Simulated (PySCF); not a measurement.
PySCF input (BP86/def2-TZVPD):

```python
from pyscf import gto, scf, dft

mol = gto.M(
    atom='''
    O    -0.00000000   -0.00000000   -0.51622979
    O     0.00000000    0.00000000    0.51622979
    ''',
    basis='def2-tzvpd',
    charge=2,
    spin=0,
    verbose=4,
)

mf = dft.RKS(mol, xc='bp86').density_fit(auxbasis='def2-universal-jkfit')
mf.grids.level = 3
mf.conv_tol = 1e-9
mf.max_cycle = 100
mf.max_memory = 1500
mf.kernel()
if not mf.converged:
    mf = mf.newton()
    mf.kernel(mf.make_rdm1())
mf.analyze()
```

Output:

```
PySCF version 2.14.0

[INPUT] verbose = 4
[INPUT] num. atoms = 2
[INPUT] num. electrons = 14
[INPUT] charge = 2
[INPUT] spin (= nelec alpha-beta = 2S) = 0
[INPUT] symmetry False subgroup None
[INPUT] Mole.unit = angstrom
[INPUT] Symbol           X                Y                Z      unit          X                Y                Z       unit  Magmom
[INPUT]  1 O      0.000000000000   0.000000000000  -0.516229790000 AA    0.000000000000   0.000000000000  -0.975532920442 Bohr   0.0
[INPUT]  2 O      0.000000000000   0.000000000000   0.516229790000 AA    0.000000000000   0.000000000000   0.975532920442 Bohr   0.0

nuclear repulsion = 32.8025834182099
number of shells = 28
number of NR pGTOs = 110
number of NR cGTOs = 80
basis = def2-tzvpd
ecp = {}

******** <class 'pyscf.df.df_jk.DFRKS'> ********
method = DFRKS
initial guess = minao
damping factor = 0
level_shift factor = 0
DIIS = <class 'pyscf.scf.diis.CDIIS'>
diis_start_cycle = 1
diis_space = 8
diis_damp = 0
SCF conv_tol = 1e-09
SCF conv_tol_grad = None
SCF max_cycles = 100
direct_scf = False
XC library pyscf.dft.libxc version 7.1.2
    S. Lehtola, C. Steigemann, M. J. T. Oliveira, and M. A. L. Marques,  SoftwareX 7, 1–5 (2018)
XC functionals = bp86
    A. D. Becke,  Phys. Rev. A 38, 3098 (1988)
    J. P. Perdew,  Phys. Rev. B 33, 8822 (1986)
    J. P. Perdew,  Phys. Rev. B 34, 7406–7406 (1986)
radial grids:
    Treutler-Ahlrichs [JCP 102, 346 (1995); DOI:10.1063/1.469408] (M4) radial grids

becke partition: Becke, JCP 88, 2547 (1988); DOI:10.1063/1.454033
pruning grids: <function nwchem_prune>
grids dens level: 3
symmetrized grids: False
atomic radii adjust function: <function treutler_atomic_radii_adjust>
small_rho_cutoff = 0
Set gradient conv threshold to 3.16228e-05
Initial guess from minao.
tot grids = 28168
init E= -151.038829004537
  HOMO = -0.572752749440676  LUMO = -0.198643098063031  gap/eV = 10.18004
cycle= 1 E= -148.915352735461  delta_E= 2.12  |g|= 0.796  |ddm|= 1.47
  HOMO = -1.61448004590822  LUMO = -1.29556813489243  gap/eV = 8.67804
cycle= 2 E= -149.019553665485  delta_E= -0.104  |g|= 0.468  |ddm|= 0.822
  HOMO = -1.47573411902251  LUMO = -1.13912116017617  gap/eV = 9.15971
cycle= 3 E= -149.04996647616  delta_E= -0.0304  |g|= 0.021  |ddm|= 0.219
  HOMO = -1.46208386919971  LUMO = -1.12461054892036  gap/eV = 9.18312
cycle= 4 E= -149.050039083523  delta_E= -7.26e-05  |g|= 0.0013  |ddm|= 0.0244
  HOMO = -1.46222702002215  LUMO = -1.12463017755392  gap/eV = 9.18648
cycle= 5 E= -149.050039263057  delta_E= -1.8e-07  |g|= 0.000426  |ddm|= 0.0014
  HOMO = -1.46214910189811  LUMO = -1.12459334491933  gap/eV = 9.18536
cycle= 6 E= -149.050039287032  delta_E= -2.4e-08  |g|= 8.94e-06  |ddm|= 0.000286
  HOMO = -1.46215052322438  LUMO = -1.12459347139992  gap/eV = 9.18540
cycle= 7 E= -149.050039287043  delta_E= -1.09e-11  |g|= 1.49e-07  |ddm|= 7.22e-06
  HOMO = -1.46215045387085  LUMO = -1.12459343268678  gap/eV = 9.18539
Extra cycle  E= -149.050039287043  delta_E= -1.42e-13  |g|= 4.15e-08  |ddm|= 1.2e-07
converged SCF energy = -149.050039287043
**** SCF Summaries ****
Total Energy =                        -149.050039287042722
Nuclear Repulsion Energy =              32.802583418209942
One-electron Energy =                 -254.819977981905083
Two-electron Energy =                   72.967355276652427
Two-electron Coulomb Energy =           89.154422093667890
DFT Exchange-Correlation Energy =      -16.187066817015463
HOMO-LUMO gap [eV] =                     9.185394407200857
**** MO energy ****
MO #1   energy= -20.0439314063296  occ= 2
MO #2   energy= -20.0433347675806  occ= 2
MO #3   energy= -2.39180219691733  occ= 2
MO #4   energy= -1.63437243059624  occ= 2
MO #5   energy= -1.52914838303496  occ= 2
MO #6   energy= -1.52914838303496  occ= 2
MO #7   energy= -1.46215045387085  occ= 2
MO #8   energy= -1.12459343268678  occ= 0
MO #9   energy= -1.12459343268677  occ= 0
MO #10  energy= -0.494587702731156 occ= 0
MO #11  energy= -0.473143655039275 occ= 0
MO #12  energy= -0.379702007412253 occ= 0
MO #13  energy= -0.379702007412175 occ= 0
MO #14  energy= -0.333728109094592 occ= 0
MO #15  energy= -0.29768954469001  occ= 0
MO #16  energy= -0.279802148925679 occ= 0
MO #17  energy= -0.279786430614894 occ= 0
MO #18  energy= -0.248969227841293 occ= 0
MO #19  energy= -0.248969227841229 occ= 0
MO #20  energy= -0.130640670578872 occ= 0
MO #21  energy= -0.0887257795715666 occ= 0
MO #22  energy= -0.079423060086699 occ= 0
MO #23  energy= -0.0794230600866656 occ= 0
MO #24  energy= -0.0547835553270145 occ= 0
MO #25  energy= -0.0547835553269986 occ= 0
MO #26  energy= -0.0182252698766543 occ= 0
MO #27  energy= -0.0182252698766532 occ= 0
MO #28  energy= -0.017246945333531 occ= 0
MO #29  energy= -0.0172185270202955 occ= 0
MO #30  energy= -0.00125269954891014 occ= 0
MO #31  energy= 0.0162170611873105 occ= 0
MO #32  energy= 0.226000619409859  occ= 0
MO #33  energy= 0.293000503821787  occ= 0
MO #34  energy= 0.36056668546509   occ= 0
MO #35  energy= 0.360566685465166  occ= 0
MO #36  energy= 0.543354367544507  occ= 0
MO #37  energy= 0.543363708431215  occ= 0
MO #38  energy= 0.639462669103457  occ= 0
MO #39  energy= 0.652541414190725  occ= 0
MO #40  energy= 0.652541414190773  occ= 0
MO #41  energy= 0.973300268563257  occ= 0
MO #42  energy= 0.973307123012614  occ= 0
MO #43  energy= 1.15663347772196   occ= 0
MO #44  energy= 1.36515969529822   occ= 0
MO #45  energy= 1.36515969529822   occ= 0
MO #46  energy= 1.55337344096533   occ= 0
MO #47  energy= 1.55337344096535   occ= 0
MO #48  energy= 1.60631691662253   occ= 0
MO #49  energy= 1.88221956896438   occ= 0
MO #50  energy= 2.15146528016914   occ= 0
MO #51  energy= 2.15146528016921   occ= 0
MO #52  energy= 2.3197046420983    occ= 0
MO #53  energy= 2.33197858622233   occ= 0
MO #54  energy= 3.026348552018     occ= 0
MO #55  energy= 3.47177076128801   occ= 0
MO #56  energy= 3.47177124990984   occ= 0
MO #57  energy= 3.70882015362998   occ= 0
MO #58  energy= 3.70882015363003   occ= 0
MO #59  energy= 3.75095032186016   occ= 0
MO #60  energy= 3.75095032186018   occ= 0
MO #61  energy= 4.2018907100375    occ= 0
MO #62  energy= 4.20189071003756   occ= 0
MO #63  energy= 4.33643093377672   occ= 0
MO #64  energy= 5.02985977911099   occ= 0
MO #65  energy= 5.02986050290293   occ= 0
MO #66  energy= 5.05521533254697   occ= 0
MO #67  energy= 5.05521801484079   occ= 0
MO #68  energy= 5.22071454241348   occ= 0
MO #69  energy= 5.22071454241348   occ= 0
MO #70  energy= 5.29970178135998   occ= 0
MO #71  energy= 5.29970478340892   occ= 0
MO #72  energy= 5.60516992066901   occ= 0
MO #73  energy= 5.60516992066902   occ= 0
MO #74  energy= 5.61779371137104   occ= 0
MO #75  energy= 6.77669630270322   occ= 0
MO #76  energy= 6.77669630270326   occ= 0
MO #77  energy= 6.77776251070601   occ= 0
MO #78  energy= 7.21730039276024   occ= 0
MO #79  energy= 42.0203595468209   occ= 0
MO #80  energy= 42.7633182402501   occ= 0
 ** Mulliken pop on meta-lowdin orthogonal AOs  **
 ** Mulliken pop  **
pop of  0 O 1s            1.99994
pop of  0 O 2s            1.70197
pop of  0 O 3s            0.01699
pop of  0 O 4s            0.00039
pop of  0 O 5s            0.00124
pop of  0 O 6s            0.00050
pop of  0 O 2px           0.94736
pop of  0 O 2py           0.94736
pop of  0 O 2pz           1.22190
pop of  0 O 3px           0.04204
pop of  0 O 3py           0.04204
pop of  0 O 3pz           0.02406
pop of  0 O 4px           0.00000
pop of  0 O 4py           0.00000
pop of  0 O 4pz           0.00681
pop of  0 O 5px           0.00032
pop of  0 O 5py           0.00032
pop of  0 O 5pz           0.00050
pop of  0 O 3dxy          0.00000
pop of  0 O 3dyz          0.00686
pop of  0 O 3dz^2         0.01979
pop of  0 O 3dxz          0.00686
pop of  0 O 3dx2-y2       0.00000
pop of  0 O 4dxy          0.00000
pop of  0 O 4dyz          0.00030
pop of  0 O 4dz^2         0.00212
pop of  0 O 4dxz          0.00030
pop of  0 O 4dx2-y2       0.00000
pop of  0 O 5dxy          0.00000
pop of  0 O 5dyz          0.00213
pop of  0 O 5dz^2         0.00140
pop of  0 O 5dxz          0.00213
pop of  0 O 5dx2-y2       0.00000
pop of  0 O 4f-3          0.00000
pop of  0 O 4f-2          0.00000
pop of  0 O 4f-1          0.00098
pop of  0 O 4f+0          0.00240
pop of  0 O 4f+1          0.00098
pop of  0 O 4f+2          0.00000
pop of  0 O 4f+3          0.00000
pop of  1 O 1s            1.99994
pop of  1 O 2s            1.70197
pop of  1 O 3s            0.01699
pop of  1 O 4s            0.00039
pop of  1 O 5s            0.00124
pop of  1 O 6s            0.00050
pop of  1 O 2px           0.94736
pop of  1 O 2py           0.94736
pop of  1 O 2pz           1.22190
pop of  1 O 3px           0.04204
pop of  1 O 3py           0.04204
pop of  1 O 3pz           0.02406
pop of  1 O 4px           0.00000
pop of  1 O 4py           0.00000
pop of  1 O 4pz           0.00681
pop of  1 O 5px           0.00032
pop of  1 O 5py           0.00032
pop of  1 O 5pz           0.00050
pop of  1 O 3dxy          0.00000
pop of  1 O 3dyz          0.00686
pop of  1 O 3dz^2         0.01979
pop of  1 O 3dxz          0.00686
pop of  1 O 3dx2-y2       0.00000
pop of  1 O 4dxy          0.00000
pop of  1 O 4dyz          0.00030
pop of  1 O 4dz^2         0.00212
pop of  1 O 4dxz          0.00030
pop of  1 O 4dx2-y2       0.00000
pop of  1 O 5dxy          0.00000
pop of  1 O 5dyz          0.00213
pop of  1 O 5dz^2         0.00140
pop of  1 O 5dxz          0.00213
pop of  1 O 5dx2-y2       0.00000
pop of  1 O 4f-3          0.00000
pop of  1 O 4f-2          0.00000
pop of  1 O 4f-1          0.00098
pop of  1 O 4f+0          0.00240
pop of  1 O 4f+1          0.00098
pop of  1 O 4f+2          0.00000
pop of  1 O 4f+3          0.00000
 ** Mulliken atomic charges  **
charge of    0O =      1.00000
charge of    1O =      1.00000

WARN: System has nonzero charge 2; the dipole moment is origin-dependent.
Location of origin: [0. 0. 0.]

Dipole moment(X, Y, Z, Debye):  0.00000,  0.00000, -0.00000
```
